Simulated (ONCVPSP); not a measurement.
**Pseudopotential generation for francium: ONCV, PBE, scalar-relativistic.**

```json
{"Element": "Fr", "Generator": "ONCVPSP 4.0.1", "Type": "optimised norm-conserving Vanderbilt (ONCV)", "Functional": "PBE", "Relativity": "scalar-relativistic", "Frozen core": "[Xe] 4f14 5d10", "Valence charge": "9", "Reference configuration": "6s2 6p6 7s1", "Partial waves": "6s+7s: rc 3.45 bohr, ncon 3, nbas 7, qcut 4 1/bohr, 2 projectors; 6p: rc 2.65 bohr, ncon 4, nbas 7, qcut 6.2 1/bohr, 2 projectors, debl 2.4 Ha; d scattering state at 0.44 Ha: rc 3.60 bohr, ncon 4, nbas 8, qcut 2.9 1/bohr, 2 projectors, debl 2.2 Ha", "Local potential": "polynomial inside 1.95 bohr (lpopt 3, dvloc0 0 Ha)", "Core correction": "none"}
```

In the d channel the program set the typed energies aside and used 0.050, 2.250 Ha.

All-electron outer shells of the reference configuration (PBE, scalar-relativistic, ld1.x):

```tsv
shell	level (eV)	outermost node (bohr)	outermost maximum (bohr)
6s	-28.45	0.88	1.58
6p	-12.21	1.01	1.93
7s	-2.17	2.12	4.58
```

(1) Estimate the cutoffs (Ha) at which the residual kinetic energy of the hardest occupied pseudo-wave falls to 1 and 0.1 mHa per electron.

(2) Does the potential have ghost states?

(3) Which valence shell sets the plane-wave cutoff?

(4) Tests: 6s2 6p6 7s0; 6s2 6p6 7s0.5; 6s2 6p6 7s0 7p1; 6s1 6p6 7s1. Which has the largest error in its energy relative to the reference configuration, and how large is it?

## Answers

(1) 9.8 Ha and 12 Ha.

(2) No bound ghost flagged; GHOST(+) flagged for s at 46.2 eV.

(3) 6p: 10 Ha for 1 mHa per electron, against 3 Ha for 6s.

(4) 6s1 6p6 7s1, with -294 meV (all-electron minus pseudo) on +33.31 eV.

The ONCVPSP run behind this needed 3.9 s (wall time) on one thread (processor not recorded).
